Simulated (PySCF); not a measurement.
Cartesian coordinates in Å; atom numbers follow the order of the lines, from 1:
```xyz
16

C    -2.1210    0.1899    0.6862
C    -1.0617   -0.1529   -0.3526
N    -0.2799    0.9720   -0.8209
Si    1.0976    1.6453   -0.0122
Ge    2.5964   -0.1054    0.5996
H    -2.6815   -0.7062    0.9959
H    -1.6642    0.6336    1.5849
H    -2.8440    0.9188    0.2861
H    -0.3700   -0.9050    0.0673
H    -1.5370   -0.6480   -1.2175
H    -0.7866    1.5850   -1.4509
H     1.7562    2.5837   -0.9721
H     0.8143    2.4362    1.2377
H     2.9189   -1.0108   -0.6047
H     3.9195    0.4841    1.1277
H     2.0136   -0.9981    1.7146
```

Geometry: PBE0-D3(BJ)/def2-SVP; GIAO absolute shieldings from PySCF 2.14.0 with density-fitted response routines, gas phase, non-relativistic, averaged over equivalent atoms.

At PBE0/pcSseg-1 (171 basis functions, 28 s wall time on 1 thread of an Arm Neoverse V2, shared host):
| atoms | σ (ppm) |
| --- | --- |
| C2 | 142.1 |
| C1 | 163.2 |
| N3 | 240.0 |
| Si4 | 396.4 |
| Ge5 | 1688.6 |
| H12/H13 | 26.14 |
| H14/H15/H16 | 27.77 |
| H9/H10 | 28.57 |
| H6/H7/H8 | 30.22 |
| H11 | 31.24 |

Task: Predict the values at KT3/pcSseg-2 on the same geometry.

Result: 
```csv
atoms,σ at KT3/pcSseg-2,change
C2,134.8,-7.3
C1,159.1,-4.1
N3,224.6,-15.4
Si4,402.5,+6.1
Ge5,1684.2,-4.4
H12/H13,26.14,+0.00
H14/H15/H16,27.96,+0.19
H9/H10,28.38,-0.19
H6/H7/H8,30.31,+0.09
H11,30.92,-0.32
```

The largest change is at N3 (nitrogen bonded to C, Si, H). Cost: 368 basis functions, 80 s wall time on 1 thread of an Arm Neoverse V2, shared host.

Relativistic effects, spin–orbit coupling among them, are left out; they matter for Ge and for the light atoms bonded to it.
